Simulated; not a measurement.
System: GeHBrF, charge 0, doublet. GeHBrF (SMILES [Br][GeH][F], doublet).
B3LYP-D3(BJ)/def2-TZVP minimum from the program:
```xyz
4

Ge    -0.9565    -0.3061     0.1344
F     -1.6662     1.2899    -0.0078
Br     1.3456    -0.0207    -0.0890
H     -1.4927    -1.0888    -1.1136
```
Charge 0, spin multiplicity 2.

Total energies in aug-cc-pVDZ, 19 correlated electrons, 29 frozen orbitals. Radicals and triplets start from unrestricted determinants; spin-orbit coupling is neglected. Correlated methods leave the cores frozen (noble-gas shells, and filled d and f shells in the p block). No relativity. Spin-orbit terms, left out, reach several kcal/mol for Br and I, and more for heavier atoms.

| method | program | energy (Eh) | minus CCSDT(Q) (mEh) |
|---|---|---|---|
| HF | unnamed code | -4747.81034 | 445.15 |
| MP2 | unnamed code | -4748.21956 | 35.93 |
| CCSD | unnamed code | -4748.24143 | 14.06 |
| CCSD(T) | unnamed code | -4748.25353 | 1.96 |
| CCSDT(Q) | unnamed code | -4748.25549 | 0.00 |

Rough core times of the program's runs on a shared machine: CCSD(T) 40 s, CCSDT(Q) 50 min.
